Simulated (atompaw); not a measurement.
**Building the PAW (atompaw) potential for Fe (PBE, scalar-relativistic).**

- Element: Fe
- Generator: atompaw 4.2.0.5
- Type: PAW
- Functional: PBE
- Relativity: scalar-relativistic
- Frozen core: [Ar]
- Valence charge: 8
- Reference configuration: 3d6 4s1.5 4p0 (charge +0.5)
- Partial waves: 4s (bound): rc 2.10 bohr; 4s channel at -0.1 Ry: rc 3.00 bohr; 4p (bound, empty): rc 3.00 bohr; 4p channel at 2.15 Ry: rc 3.00 bohr; 3d (bound): rc 0.90 bohr; 3d channel at 0.2 Ry: rc 0.90 bohr
- Local potential: bessel scheme, radius 2.55 bohr
- Core correction: smooth core density matched at 2.20 bohr
- Augmentation charge: besselshape compensation charge, radius 2.75 bohr; PAW radius 3.00 bohr; waves and projectors: custom rrkj vanderbiltortho

All-electron outer shells of the reference configuration (PBE, scalar-relativistic, ld1.x):

```
shell  level (eV)  outermost node (bohr)  outermost maximum (bohr)
   3p      -64.12                   0.30                      0.72
   3d      -11.55                      –                      0.71
   4s       -8.69                   1.00                      2.35
   4p       -4.18                   1.10                      3.02
```

(1) Estimate the cutoffs (Ry, on a coarse ladder) from which the occupation-weighted sum of valence levels, in a spherical-Bessel basis at the reference potential, stays within 10 and 1 mRy of its value at 400 Ry.

(2) Does the potential have ghost states?

(3) Is the overlap operator S = 1 + Σ q|β⟩⟨β| positive definite (Bessel basis up to 400 Ry)?

(4) Which valence shell sets the plane-wave cutoff?

Results:

(1) 140 Ry and 230 Ry.

(2) No extra level below or beside the all-electron valence levels (s, p, d, f tested).

(3) Barely: its lowest eigenvalue is 0.011 (s channel).

(4) 3d: its level needs 180 Ry to come within 1 mRy, against 8 Ry for 4s.

Timing: the atompaw run behind this took 1.9 s of wall time on one thread (processor not recorded).
